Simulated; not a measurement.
Input:

```yaml
crystal:
  periodic: [false, false, false]
  atoms:
    - { symbol: Zr, position_ang: [-0.104935, 0.053124, -0.081599] }
    - { symbol: O, position_ang: [-0.179553, -0.078696, 1.930369] }
    - { symbol: H, position_ang: [-0.729122, 0.302987, 2.625061] }
    - { symbol: Cl, position_ang: [2.069163, 0.393092, -0.905729] }
    - { symbol: Cl, position_ang: [-1.331097, 1.975905, -0.619819] }
    - { symbol: Cl, position_ang: [-1.226509, -1.733307, -1.116895] }
    - { symbol: F, position_ang: [1.447191, -2.312083, 1.351392] }
    - { symbol: H, position_ang: [1.107961, -1.858723, 2.087121] }
basis:
  gaussian: { orbitals: def2-SVP }
hamiltonian:
  xc: b3lyp
relax:
  f_tol: 0.03
  max_steps: 50
```

Command:

```bash
$ dft run input.yaml --threads 4 --pin off --max-ram 5120MiB --backend cpu --events-out ev --progress --plain --runs-dir out
```

Hardware: 4 threads of Intel(R) Xeon(R) Platinum 8259CL CPU @ 2.50GHz (Skylake/Cascade Lake) (shared host).

Roughly how long does this run take, and how much memory?

28 s, with a peak of 0.37 GiB, for 8 ionic steps.
